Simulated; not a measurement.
Exchange energies: the exact (Fock) value of the Kohn-Sham orbitals and density-functional approximations, as 100 (|E| - |E exact|)/|E exact|, negative where the magnitude is too small. Species: Ba5+ [Kr] 4d10 5s2 5p3; Ca10+ [Ne]; Ti4+ [Ar]; Au [Xe] 4f14 5d10 6s1; Mg+ [Ne] 3s1. Calculated with a radial shooting solver on a logarithmic mesh with Libxc functionals: non-relativistic Kohn-Sham, r2SCAN, spin-polarised, spherical densities, point nucleus; meta-GGA in the generalised Kohn-Sham scheme. Every spin shell is full or empty, so the densities are truly spherical. Functionals are evaluated on that one density, not self-consistently.

functional           Ba5+     Ca10+      Ti4+        Au       Mg+
exact (hartree)  -187.663  -29.7332  -39.6930  -338.172  -15.8413
LDA                 -4.69     -8.41     -7.31     -3.80     -8.61
B88                 +0.01     -0.27     -0.04     +0.09     +0.09
PBE                 -0.44     -0.91     -0.58     -0.32     -0.48
PBEsol              -2.20     -3.82     -3.28     -1.78     -3.66
RPBE                -0.25     -0.27     -0.12     -0.20     +0.21
PW86                -0.25     +0.09     +0.30     -0.35     +0.71
WC                  -0.84     -1.93     -1.47     -0.60     -1.69
SOGGA               -2.22     -3.89     -3.31     -1.79     -3.72
B86b                -0.03     -0.27     +0.01     +0.03     +0.19
G96                 +0.35     -0.06     +0.12     +0.49     +0.16
TPSS                -0.34     0.00     +0.10     -0.40     +0.40
revTPSS             -0.94     -0.67     -0.61     -0.88     -0.21
Tao-Mo              -0.83     -0.42     -0.31     -0.81     +0.12
TASK                -2.19     -2.34     -2.87     -1.82     -2.74
MVS                 +0.06     -0.25     -0.17     +0.10     -0.08

Timing: 5 timed runs behind this took 0.1 to 0.36 s of wall time each (median 0.14 s), on one thread (processor not recorded).
